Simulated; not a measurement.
Results of a calculation; reference values are marked as such.
Minus the highest occupied eigenvalue as an estimate of the ionisation energy, Pb60+ to Pb79+. The LB94 potential has the -1/r tail that LDA and GGA lack but no energy functional. Level of theory: scalar-relativistic Kohn-Sham, LB94 model potential, spin-polarised, spherical densities, finite nucleus; open shells are filled with parallel spins first (spin-orbit coupling, left out, can overturn this in heavy ions); Fermi nuclear charge, rms radius 5.5012 fm (a radial shooting solver on a logarithmic mesh with Libxc functionals).

species,configuration,HOMO,-e(HOMO) (eV),<r> (bohr),"IE, NIST (eV)",kind
Pb60+,[Ar] 3d4,3d up,6368.0,0.148,6442,theory
Pb61+,[Ar] 3d3,3d up,6523.3,0.147,6597,theory
Pb62+,[Ar] 3d2,3d up,6679.7,0.146,6767,theory
Pb63+,[Ar] 3d1,3d up,6837.0,0.145,6924,theory
Pb64+,[Ar],3p,7521.9,0.163,7362,theory
Pb65+,[Ne] 3s2 3p5,3p down,7663.2,0.162,7500,theory
Pb66+,[Ne] 3s2 3p4,3p down,7804.9,0.162,7650,theory
Pb67+,[Ne] 3s2 3p3,3p up,7968.9,0.161,7790,theory
Pb68+,[Ne] 3s2 3p2,3p up,8113.1,0.160,8520,theory
Pb69+,[Ne] 3s2 3p1,3p up,8257.6,0.159,8680,theory
Pb70+,[Ne] 3s2,3s,9041.4,0.160,9000,theory
Pb71+,[Ne] 3s1,3s up,9193.1,0.160,9150,theory
Pb72+,[Ne],2p,20181,0.0603,19590,theory
Pb73+,[He] 2s2 2p5,2p down,20561,0.0600,19970,theory
Pb74+,[He] 2s2 2p4,2p down,20938,0.0596,20380,theory
Pb75+,[He] 2s2 2p3,2p up,21408,0.0592,20750,theory
Pb76+,[He] 2s2 2p2,2p up,21798,0.0589,23460,theory
Pb77+,[He] 2s2 2p1,2p up,22185,0.0586,23940,theory
Pb78+,[He] 2s2,2s,24607,0.0650,24550,theory
Pb79+,[He] 2s1,2s up,24988,0.0648,24938.2,theory

Reference values: NIST Atomic Spectra Database (exp. = measured, semi-emp. = semi-empirical, theory = theoretical value adopted there). Open shells are spherical and high-spin; term and fine-structure splittings are not resolved. Spin-orbit splitting is averaged out at the scalar-relativistic level.

Run times: 20 timed runs behind this needed 0.04 to 0.11 s of wall time each (median 0.08 s), on one thread (processor not recorded).
